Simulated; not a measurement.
Task: The thorium ion Th2+, 88 electrons, occupied as [Rn] 5f1 6d1. All-electron calculation, scalar-relativistic Kohn-Sham, PBE, spin-polarised, spherical densities, finite nucleus; open shells are filled with parallel spins first (spin-orbit coupling, left out, can overturn this in heavy ions); Fermi nuclear charge, rms radius 5.7848 fm. Program: a radial shooting solver on a logarithmic mesh with Libxc functionals. Some entries of the table are withheld. Estimate them.

orbital  occ.  eigenvalue (hartree)  r(max) (bohr)
1s down     1             -4039.444       0.008453
1s up       1             -4039.444       0.008453
2s up       1             -749.4037        0.04996
2s down     1             -749.4031        0.04996
2p up       3             -627.6567        0.04243
2p down     3             -627.6563        0.04243
3s up       1             -188.0630         0.1412
3s down     1             -188.0604         0.1412
3p up       3             -154.0476         0.1434
3p down     3             -154.0449         0.1434
3d up       5             -123.4235         0.1171
3d down     5             -123.4212         0.1171
4s up       1             -47.51013         0.3150
4s down     1             -47.50807         0.3150
4p up       3             -36.38156         0.3356
4p down     3             -36.37982         0.3356
4d up       5             -24.80502         0.3390
4d down     5             -24.80311         0.3390
4f up       7             -12.41026         0.2963
4f down     7             -12.40742         0.2963
5s up       1             -10.70493         0.6601
5s down     1             -10.69489         0.6600
5p up       3              -7.31868         0.7330
5p down     3              -7.30536         0.7327
5d up       5              -3.66687         0.8353
5d down     5              -3.64933         0.8348
6s up       1              -2.06603          1.423
6s down     1              -2.03708          1.421
6p up       3                   (1)          1.699
6p down     3                   (2)          1.694
6d up       1                   (3)          2.399
5f up       1              -0.51622            (4)
5f down     0              -0.48738            (5)
6d down     0                   (6)          2.399

Result: 
(1) 6p up eigenvalue (hartree): -1.26320
(2) 6p down eigenvalue (hartree): -1.22953
(3) 6d up eigenvalue (hartree): -0.52003
(4) 5f up r(max) (bohr): 1.174
(5) 5f down r(max) (bohr): 1.168
(6) 6d down eigenvalue (hartree): -0.48430

The run behind this took 0.35 s of wall time on one thread (processor not recorded).
